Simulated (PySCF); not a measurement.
H4ClFGeN2 (SMILES [NH2][Ge]([NH2])([F])[Cl]), singlet, geometry from GFN2-xTB.

Input for PySCF:
```python
from pyscf import gto, scf, solvent

mol = gto.Mole()
mol.atom = '''
    N    -1.612727   -0.947604   -0.382047
    Ge   -0.033708   -0.227824    0.069582
    N     1.322658   -1.419832   -0.069256
    F    -0.156607    0.058476    1.796076
    Cl    0.270896    1.669087   -0.798514
    H    -1.594720   -1.858378   -0.812496
    H    -2.311836   -0.364423   -0.814460
    H     1.840205   -1.551649    0.789885
    H     1.979728   -1.263893   -0.820388
'''
mol.basis = '6-31g'
mol.charge = 0
mol.spin = 0
mol.verbose = 4
mol.build()

mf = scf.RHF(mol)
mf.kernel()
mf.analyze()
```

Predict the HOMO energy from HF/6-31G in PySCF.

-11.84 eV

Give the nuclear repulsion energy at the level HF/6-31G.

515.5519 Eh

Estimate the number of basis functions that HF/6-31G returns for this input.

75

Estimate the HOMO-LUMO gap that HF/6-31G returns for this input.

14.84 eV

What is the computed total energy (HF/6-31G)?

-2745.2059 Eh
